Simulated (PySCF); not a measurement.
**Diatomics of Na with the halogens**

PBE0 with double-zeta basis sets in PySCF, for the lowest determinant that a PBE0 search found; no spin–orbit coupling. De refers to high-spin ground-configuration atoms. A positive dipole means M(−)Na(+).

```tsv
M	basis	state (unpaired electrons)	Re (Å)	ωe (cm⁻¹)	De (eV)	μ (D)
F	def2-SVPD	singlet (closed shell)	1.940	531	4.77	8.27
Cl	def2-SVP	singlet (closed shell)	2.338	387	4.01	8.22
Br	pcseg-1	singlet (closed shell)	2.508	301	3.66	8.88
I	def2-SVP	singlet (closed shell)	2.721	254	3.22	8.99
At	def2-SVP	singlet (closed shell)	2.801	236	2.98	8.74
```

The shortest bond is that of NaF (1.940 Å), the longest that of NaAt (2.801 Å).

The rows differ in basis set, which adds steps of its own.

Down a group the atoms grow and get heavier, so bonds lengthen and wavenumbers fall; this series shows no clear exception.

Spin–orbit coupling is left out, which matters for elements this heavy, above all for dissociation energies.
